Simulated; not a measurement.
Species: Si30H36 rod of 6 cages (charge 0, multiplicity 1).

Method: PBE-D3(BJ)/def2-SVP. No frequencies were computed at this level.

Input:
```yaml
crystal:
  periodic: [false, false, false]
  atoms:
    - { symbol: Si, position_ang: [-0.622993, 2.03034, -0.622892] }
    - { symbol: Si, position_ang: [-2.030364, 0.623009, 0.623268] }
    - { symbol: Si, position_ang: [0.701977, 0.702597, -2.079864] }
    - { symbol: Si, position_ang: [0.783586, 3.440761, 0.617903] }
    - { symbol: Si, position_ang: [-3.440691, -0.783567, -0.617444] }
    - { symbol: Si, position_ang: [-0.704067, -0.703262, -3.318074] }
    - { symbol: Si, position_ang: [-0.702278, -0.702159, 2.079617] }
    - { symbol: Si, position_ang: [2.029996, -0.62271, -0.623413] }
    - { symbol: Si, position_ang: [2.090745, 2.091049, -3.364029] }
    - { symbol: Si, position_ang: [2.108339, 2.108331, 2.075431] }
    - { symbol: Si, position_ang: [2.172303, 4.86085, -0.644065] }
    - { symbol: Si, position_ang: [-2.108911, -2.108266, -2.075586] }
    - { symbol: Si, position_ang: [0.622908, -2.030233, 0.62315] }
    - { symbol: Si, position_ang: [0.703843, 0.703362, 3.318283] }
    - { symbol: Si, position_ang: [3.440669, 0.783578, 0.617719] }
    - { symbol: Si, position_ang: [3.44439, 3.444827, -2.027149] }
    - { symbol: Si, position_ang: [-0.783684, -3.440404, -0.618008] }
    - { symbol: Si, position_ang: [4.860708, 2.172276, -0.644607] }
    - { symbol: Si, position_ang: [-4.86111, -2.172397, 0.644126] }
    - { symbol: Si, position_ang: [-2.090515, -2.091004, 3.364062] }
    - { symbol: Si, position_ang: [3.499726, 3.499083, 3.356079] }
    - { symbol: Si, position_ang: [3.498505, 6.22292, 0.712736] }
    - { symbol: Si, position_ang: [-3.499453, -3.499613, -3.35615] }
    - { symbol: Si, position_ang: [-3.444549, -3.444454, 2.027105] }
    - { symbol: Si, position_ang: [4.864026, 4.863985, 2.034437] }
    - { symbol: Si, position_ang: [-2.172238, -4.860961, 0.644072] }
    - { symbol: Si, position_ang: [6.222992, 3.498288, 0.712631] }
    - { symbol: Si, position_ang: [-6.222988, -3.498787, -0.712678] }
    - { symbol: Si, position_ang: [-4.864077, -4.863831, -2.034508] }
    - { symbol: Si, position_ang: [-3.498654, -6.223016, -0.712957] }
    - { symbol: H, position_ang: [-1.466722, 2.870258, -1.501133] }
    - { symbol: H, position_ang: [-2.870176, 1.466733, 1.501588] }
    - { symbol: H, position_ang: [-0.055952, 4.285477, 1.493074] }
    - { symbol: H, position_ang: [-4.285619, 0.056177, -1.492218] }
    - { symbol: H, position_ang: [0.108966, -1.525947, -4.230046] }
    - { symbol: H, position_ang: [-1.527475, 0.110487, -4.228791] }
    - { symbol: H, position_ang: [2.870032, -1.466655, -1.501309] }
    - { symbol: H, position_ang: [2.905462, 1.272203, -4.276661] }
    - { symbol: H, position_ang: [1.271813, 2.905924, -4.276436] }
    - { symbol: H, position_ang: [1.317446, 5.693074, -1.514601] }
    - { symbol: H, position_ang: [1.466948, -2.870265, 1.500947] }
    - { symbol: H, position_ang: [-0.109583, 1.52673, 4.229268] }
    - { symbol: H, position_ang: [1.526928, -0.10993, 4.22967] }
    - { symbol: H, position_ang: [4.285725, -0.056325, 1.492207] }
    - { symbol: H, position_ang: [4.301744, 4.301891, -2.871285] }
    - { symbol: H, position_ang: [0.056063, -4.285367, -1.49273] }
    - { symbol: H, position_ang: [5.693021, 1.317523, -1.515148] }
    - { symbol: H, position_ang: [-5.692905, -1.317668, 1.515215] }
    - { symbol: H, position_ang: [-2.90554, -1.272224, 4.276453] }
    - { symbol: H, position_ang: [-1.271775, -2.905947, 4.276583] }
    - { symbol: H, position_ang: [2.680668, 4.313277, 4.267419] }
    - { symbol: H, position_ang: [4.313826, 2.680125, 4.267617] }
    - { symbol: H, position_ang: [2.662538, 7.090673, 1.555823] }
    - { symbol: H, position_ang: [4.28935, 7.182032, -0.072072] }
    - { symbol: H, position_ang: [-2.679943, -4.313602, -4.267275] }
    - { symbol: H, position_ang: [-4.31334, -2.680523, -4.267728] }
    - { symbol: H, position_ang: [-4.301482, -4.301988, 2.871198] }
    - { symbol: H, position_ang: [5.715998, 5.715404, 2.888483] }
    - { symbol: H, position_ang: [-1.317181, -5.692819, 1.514774] }
    - { symbol: H, position_ang: [7.090886, 2.662036, 1.555295] }
    - { symbol: H, position_ang: [7.182018, 4.289054, -0.072341] }
    - { symbol: H, position_ang: [-7.09069, -2.662334, -1.555324] }
    - { symbol: H, position_ang: [-7.182042, -4.289423, 0.072407] }
    - { symbol: H, position_ang: [-5.715585, -5.715787, -2.888466] }
    - { symbol: H, position_ang: [-2.662113, -7.090896, -1.555333] }
    - { symbol: H, position_ang: [-4.289051, -7.181971, 0.072479] }
basis:
  gaussian: { orbitals: def2-svp }
hamiltonian:
  xc: pbe
  dispersion: d3bj
relax:
  max_steps: 150
  f_tol: 0.02
scf:
  lower_state_search: "off"
```

Output:

```
Functional definition: PBE
these checks for a lower state are left out or cut short: stability, starts, cluster_reference, orbital_swaps, neighbouring_geometries, increment
7968 factors; their error is unknown
mean field evaluation 1: about -236722.2165 eV, gradient 4.1e1 eV
mean field evaluation 2: about -236724.3080 eV, gradient 3.9e1 eV
mean field evaluation 4: about -236729.7596 eV, gradient 4.4e0 eV
mean field evaluation 8: about -236729.8287 eV, gradient 5.5e-1 eV
mean field evaluation 16: about -236728.9192 eV, gradient 1.5e-3 eV
mean field -236728.91917092 eV, -8699.6273189067 hartree, gradient 3.2e-6 eV, S^2 0.000000; 0 other end points of the search recorded, 0 dependent functions left out
reference -236728.91927652 eV, -8699.6273227873 hartree; 228, 228 occupied and 492, 492 virtual orbitals, 7968 factors
relax step   1: F+E_penalty+E_count = -236733.89867977 eV  Δ(F+E_penalty+E_count) = +0.000e0 eV  max|allowed force component| = 7.296e-1 eV/Å  Δτ_max = 0.0000 Å  (23 SCF iters, accepted)
these checks for a lower state are left out or cut short: stability, starts, cluster_reference, orbital_swaps, neighbouring_geometries, increment
7968 factors; their error is unknown
mean field evaluation 32: about -236729.7121 eV, gradient 4.9e-3 eV
mean field -236729.71212846 eV, -8699.6564595589 hartree, gradient 7.7e-6 eV, S^2 0.000000; 0 other end points of the search recorded, 0 dependent functions left out
reference -236729.71223416 eV, -8699.6564634432 hartree; 228, 228 occupied and 492, 492 virtual orbitals, 7968 factors
relax step   2: F+E_penalty+E_count = -236734.70202288 eV  Δ(F+E_penalty+E_count) = -8.033e-1 eV  max|allowed force component| = 3.503e-1 eV/Å  Δτ_max = 0.1945 Å  (20 SCF iters, accepted)
these checks for a lower state are left out or cut short: stability, starts, cluster_reference, orbital_swaps, neighbouring_geometries, increment
7968 factors; their error is unknown
mean field -236729.80412694 eV, -8699.6598404406 hartree, gradient 2.9e-6 eV, S^2 0.000000; 0 other end points of the search recorded, 0 dependent functions left out
reference -236729.80423300 eV, -8699.6598443383 hartree; 228, 228 occupied and 492, 492 virtual orbitals, 7968 factors
relax step   3: F+E_penalty+E_count = -236734.81839660 eV  Δ(F+E_penalty+E_count) = -1.164e-1 eV  max|allowed force component| = 4.931e-2 eV/Å  Δτ_max = 0.0524 Å  (20 SCF iters, accepted)
these checks for a lower state are left out or cut short: stability, starts, cluster_reference, orbital_swaps, neighbouring_geometries, increment
7968 factors; their error is unknown
mean field -236729.81042386 eV, -8699.6600718483 hartree, gradient 2.8e-6 eV, S^2 0.000000; 0 other end points of the search recorded, 0 dependent functions left out
reference -236729.81052996 eV, -8699.6600757472 hartree; 228, 228 occupied and 492, 492 virtual orbitals, 7968 factors
relax step   4: F+E_penalty+E_count = -236734.82185528 eV  Δ(F+E_penalty+E_count) = -3.459e-3 eV  max|allowed force component| = 6.981e-3 eV/Å  Δτ_max = 0.0237 Å  (21 SCF iters, accepted)
Total energy: -236734.82196138 eV, -8699.8442424550 hartree
Atom 0 at    -0.679743     2.045678    -0.672924 Å, force    -0.003290     0.002558    -0.004581 eV/Å
Atom 1 at    -2.045595     0.679660     0.673265 Å, force    -0.002573     0.003300     0.004584 eV/Å
Atom 2 at     0.684927     0.685220    -2.026620 Å, force     0.000569     0.000584     0.005792 eV/Å
Atom 3 at     0.688367     3.409736     0.672276 Å, force     0.000364     0.002376     0.001672 eV/Å
Atom 4 at    -3.409820    -0.688293    -0.671930 Å, force    -0.002380    -0.000356    -0.001699 eV/Å
Atom 5 at    -0.680809    -0.680163    -3.373246 Å, force     0.000660     0.000596    -0.006137 eV/Å
Atom 6 at    -0.684977    -0.685158     2.026651 Å, force    -0.000572    -0.000567    -0.005818 eV/Å
Atom 7 at     2.045544    -0.679631    -0.673269 Å, force     0.002578    -0.003301    -0.004584 eV/Å
Atom 8 at     2.043845     2.044288    -3.388505 Å, force     0.001998     0.001984    -0.001154 eV/Å
Atom 9 at     2.046070     2.045818     2.027497 Å, force    -0.001653    -0.001620    -0.003097 eV/Å
Atom 10 at     2.049991     4.775479    -0.679046 Å, force    -0.000706     0.001006     0.001221 eV/Å
Atom 11 at    -2.046050    -2.045814    -2.027482 Å, force     0.001619     0.001625     0.003095 eV/Å
Atom 12 at     0.679722    -2.045610     0.672978 Å, force     0.003321    -0.002568     0.004593 eV/Å
Atom 13 at     0.680639     0.680359     3.373264 Å, force    -0.000612    -0.000657     0.006137 eV/Å
Atom 14 at     3.409801     0.688278     0.671926 Å, force     0.002355     0.000358     0.001695 eV/Å
Atom 15 at     3.406769     3.407021    -2.034156 Å, force     0.001830     0.001827    -0.006958 eV/Å
Atom 16 at    -0.688331    -3.409693    -0.672238 Å, force    -0.000365    -0.002370    -0.001690 eV/Å
Atom 17 at     4.775388     2.050057    -0.679393 Å, force     0.000990    -0.000722     0.001221 eV/Å
Atom 18 at    -4.775401    -2.050104     0.679363 Å, force    -0.000994     0.000724    -0.001227 eV/Å
Atom 19 at    -2.043917    -2.044216     3.388524 Å, force    -0.001964    -0.001995     0.001167 eV/Å
Atom 20 at     3.407086     3.406692     3.383427 Å, force     0.003781     0.003755    -0.003388 eV/Å
Atom 21 at     3.403147     6.136479     0.686663 Å, force     0.002528    -0.000504    -0.000617 eV/Å
Atom 22 at    -3.406923    -3.406837    -3.383405 Å, force    -0.003791    -0.003761     0.003389 eV/Å
Atom 23 at    -3.406767    -3.407010     2.034165 Å, force    -0.001840    -0.001830     0.006968 eV/Å
Atom 24 at     4.773567     4.773282     2.034883 Å, force    -0.002576    -0.002573     0.002895 eV/Å
Atom 25 at    -2.049919    -4.775449     0.679106 Å, force     0.000716    -0.000975    -0.001233 eV/Å
Atom 26 at     6.136578     3.403000     0.686334 Å, force    -0.000509     0.002527    -0.000600 eV/Å
Atom 27 at    -6.136508    -3.403103    -0.686393 Å, force     0.000499    -0.002543     0.000601 eV/Å
Atom 28 at    -4.773429    -4.773400    -2.034858 Å, force     0.002581     0.002568    -0.002867 eV/Å
Atom 29 at    -3.403048    -6.136536    -0.686532 Å, force    -0.002536     0.000525     0.000569 eV/Å
Atom 30 at    -1.539507     2.904929    -1.572469 Å, force     0.002267    -0.001095    -0.000727 eV/Å
Atom 31 at    -2.904750     1.539319     1.573005 Å, force     0.001102    -0.002272     0.000725 eV/Å
Atom 32 at    -0.167759     4.273176     1.570769 Å, force     0.000409     0.000109     0.001162 eV/Å
Atom 33 at    -4.273364     0.167955    -1.570210 Å, force    -0.000101    -0.000427    -0.001157 eV/Å
Atom 34 at     0.184048    -1.545954    -4.257005 Å, force    -0.001341     0.002747    -0.000639 eV/Å
Atom 35 at    -1.546942     0.185000    -4.256373 Å, force     0.002757    -0.001371    -0.000670 eV/Å
Atom 36 at     2.904672    -1.539321    -1.573005 Å, force    -0.001117     0.002282    -0.000734 eV/Å
Atom 37 at     2.898888     1.168077    -4.271532 Å, force    -0.004331     0.000731     0.000544 eV/Å
Atom 38 at     1.167552     2.899447    -4.271338 Å, force     0.000732    -0.004333     0.000561 eV/Å
Atom 39 at     1.173740     5.629989    -1.566345 Å, force    -0.000988    -0.000451    -0.000603 eV/Å
Atom 40 at     1.539515    -2.904844     1.572513 Å, force    -0.002279     0.001107     0.000739 eV/Å
Atom 41 at    -0.184340     1.546330     4.256728 Å, force     0.001353    -0.002750     0.000663 eV/Å
Atom 42 at     1.546597    -0.184678     4.256685 Å, force    -0.002747     0.001353     0.000655 eV/Å
Atom 43 at     4.273334    -0.168004     1.570183 Å, force     0.000108     0.000436     0.001158 eV/Å
Atom 44 at     4.287496     4.287839    -2.892033 Å, force     0.001174     0.001187     0.006981 eV/Å
Atom 45 at     0.167839    -4.273116    -1.570708 Å, force    -0.000429    -0.000103    -0.001147 eV/Å
Atom 46 at     5.629758     1.173889    -1.566910 Å, force    -0.000441    -0.000969    -0.000600 eV/Å
Atom 47 at    -5.629840    -1.173975     1.566853 Å, force     0.000446     0.000985     0.000613 eV/Å
Atom 48 at    -2.898996    -1.168004     4.271515 Å, force     0.004331    -0.000728    -0.000553 eV/Å
Atom 49 at    -1.167635    -2.899351     4.271392 Å, force    -0.000723     0.004335    -0.000541 eV/Å
Atom 50 at     2.533344     4.263032     4.267053 Å, force    -0.001132    -0.002389     0.000974 eV/Å
Atom 51 at     4.263495     2.532864     4.266902 Å, force    -0.002393    -0.001131     0.000972 eV/Å
Atom 52 at     2.533733     7.001218     1.566451 Å, force     0.001140     0.001154    -0.001910 eV/Å
Atom 53 at     4.257321     7.039416    -0.169268 Å, force     0.001939    -0.002032     0.000737 eV/Å
Atom 54 at    -2.533043    -4.263211    -4.266864 Å, force     0.001115     0.002400    -0.000993 eV/Å
Atom 55 at    -4.263307    -2.533150    -4.267046 Å, force     0.002399     0.001134    -0.000950 eV/Å
Atom 56 at    -4.287470    -4.287858     2.892036 Å, force    -0.001183    -0.001169    -0.006981 eV/Å
Atom 57 at     5.645099     5.644683     2.910613 Å, force     0.002615     0.002625    -0.002335 eV/Å
Atom 58 at    -1.173617    -5.629871     1.566440 Å, force     0.000974     0.000424     0.000608 eV/Å
Atom 59 at     7.001375     2.533438     1.565919 Å, force     0.001165     0.001138    -0.001909 eV/Å
Atom 60 at     7.039457     4.257261    -0.169570 Å, force    -0.002034     0.001942     0.000730 eV/Å
Atom 61 at    -7.001312    -2.533591    -1.566023 Å, force    -0.001146    -0.001139     0.001926 eV/Å
Atom 62 at    -7.039382    -4.257366     0.169516 Å, force     0.002028    -0.001938    -0.000745 eV/Å
Atom 63 at    -5.644911    -5.644857    -2.910581 Å, force    -0.002628    -0.002613     0.002323 eV/Å
Atom 64 at    -2.533633    -7.001336    -1.566259 Å, force    -0.001135    -0.001167     0.001913 eV/Å
Atom 65 at    -4.257252    -7.039405     0.169440 Å, force    -0.001939     0.002019    -0.000736 eV/Å
Dipole moment:     0.000008    -0.000002    -0.000003 e Å
Checks for a lower state left out: stability, starts, cluster_reference, orbital_swaps, neighbouring_geometries, increment
```

Cost: about 13 core-minutes (a rough figure).
